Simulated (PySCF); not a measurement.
Al(H)(Cl)2(HOMe) (CH5AlCl2O), SMILES OC.[AlH]([Cl])[Cl] (of its parts, which are bonded in the computed structure), neutral, multiplicity 1.

Coordinates come from a B3LYP-D3(BJ)/def2-SVP optimisation. The structure was generated by enumeration; whether it is a known compound was not checked.

Two levels are set side by side: PBE/def2-TZVP (PySCF) and PBE0/def2-TZVP (PySCF). Same geometry, gas phase. Differences are taken from unrounded values.

```csv
quantity,PBE0,PBE,PBE minus PBE0
orbital gap (eV),8.26,6.00,-2.26
highest occupied level (eV),-8.42,-7.07,1.34
lowest empty level (eV),-0.16,-1.08,-0.92
dipole moment (D),5.40,5.25,-0.15
mean polarisability (bohr³),65.7,68.7,2.9
```

Without exact exchange PBE keeps part of each electron's self-repulsion, which lifts occupied levels and narrows the gap. Loosely held outer electrons make PBE densities more polarisable. Differences between two approximate levels are no errors against the true value.

Rough cost on one machine, each run with all the roots and properties that it gave: PBE0 against PBE within a factor of 2.
